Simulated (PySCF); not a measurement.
Isomers of C8H7N, mass 117.058 u with the commonest isotopes. The calculation used PBE0-D3(BJ)/def2-SVP geometry optimisation, gas phase in PySCF 2.14.0. One conformer each, none proved a minimum here; rigid rotors.

Task: Order these by dipole moment, smallest first.
A. `c1ccn2cccc2c1`
B. `CC=C=C=C=C(C)C#N`
C. `C#Cc1ccc(N)cc1` (4-ethynylaniline)
D. `c1ccc2[nH]ccc2c1` (indole)
E. `[N:1]#[C:2][CH2:3][c:4]1[cH:5][cH:6][cH:7][cH:8][cH:9]1` with C2–C3–C4–C5 -90° (benzyl cyanide)
F. `[CH:1]#[C:2]/[C:3]([CH:4]=[CH2:5])=[C:6](/[CH3:7])[C:8]#[N:9]` with C2–C3–C4–C5 0°

Result: A (1.20 D), D (2.29 D), C (3.16 D), E (3.91 D), F (4.22 D), B (5.19 D).

Task: Order these by rotational constant B, largest first.
A. `CC=C=C=C=C(C)C#N`
B. `c1ccn2cccc2c1`
C. 4-ethynylaniline, `C#CC1=CC=C(N)C=C1`
D. `[CH:1]#[C:2]/[C:3]([CH:4]=[CH2:5])=[C:6](/[CH3:7])[C:8]#[N:9]` with C2–C3–C4–C5 0°
E. `[N:1]#[C:2][CH2:3][c:4]1[cH:5][cH:6][cH:7][cH:8][cH:9]1` with C2–C3–C4–C5 -90° (benzyl cyanide)
F. `C1C2(C=CC=C2C#N)C1`
G. indole, `c12cc[nH]c1cccc2`
H. ortho-tolunitrile (`c1(c(cccc1)C)C#N`)

Result: F (1772 MHz), B (1685 MHz), G (1639 MHz), H (1501 MHz), D (1381 MHz), E (1027 MHz), C (982.7 MHz), A (568.9 MHz).

Task: Order these by radius of gyration √(Σ m r²/M), largest first.
A. `c1c(ccc(C#C)c1)N` (4-ethynylaniline)
B. `c1ccn2cccc2c1`
C. ortho-tolunitrile (`Cc1ccccc1C#N`)
D. `[CH:1]#[C:2]/[C:3]([CH:4]=[CH2:5])=[C:6](/[CH3:7])[C:8]#[N:9]` with C2–C3–C4–C5 0°
E. `C1C=CC2(C=1C#N)CC2`
F. `C(=C=CC)=C=C(C#N)C`
G. `C1=CC=C2NC=CC2=C1` (indole)

Result: F (2.911 Å), A (2.272 Å), D (2.235 Å), C (2.087 Å), E (2.003 Å), G (1.935 Å), B (1.911 Å).

```
             SMILES  point group  Ia (u·Å²)  Ib (u·Å²)  Ic (u·Å²)      κ  μa (D)  μb (D)  μc (D)
C#C/C(C=C)=C(/C)C#N           Cs     220.61     365.93     583.35  -0.28    3.62    2.17    0.00
       Cc1ccccc1C#N           Cs     174.53     336.80     508.19  -0.47    3.98    1.07    0.00
     C#Cc1ccc(N)cc1           Cs      90.00     514.27     604.01  -0.94    3.06    0.00    0.79
   N#CC1=CC=CC12CC2           Cs     204.05     285.25     450.34  -0.04    4.19    0.97    0.00
       N#CCc1ccccc1           Cs     129.77     492.07     542.41  -0.94    2.95    0.06    2.57
      c1ccn2cccc2c1           Cs     127.76     299.95     427.71  -0.64    0.79    0.91    0.00
   c1ccc2[nH]ccc2c1           Cs     130.07     308.42     438.50  -0.64    1.59    1.64    0.00
   CC=C=C=C=C(C)C#N           C1     121.23     888.36     973.77  -0.97    4.20    3.05    0.10
```

Run times: 8 timed runs behind this (PBE0-D3(BJ)/def2-SVP geometry optimisation; inputs of 16 atoms) took 45 to 78 s of wall time each (median 56 s), on one thread of Arm Neoverse V1 or Arm Neoverse V2 (where recorded). Some hosts were shared with other jobs.
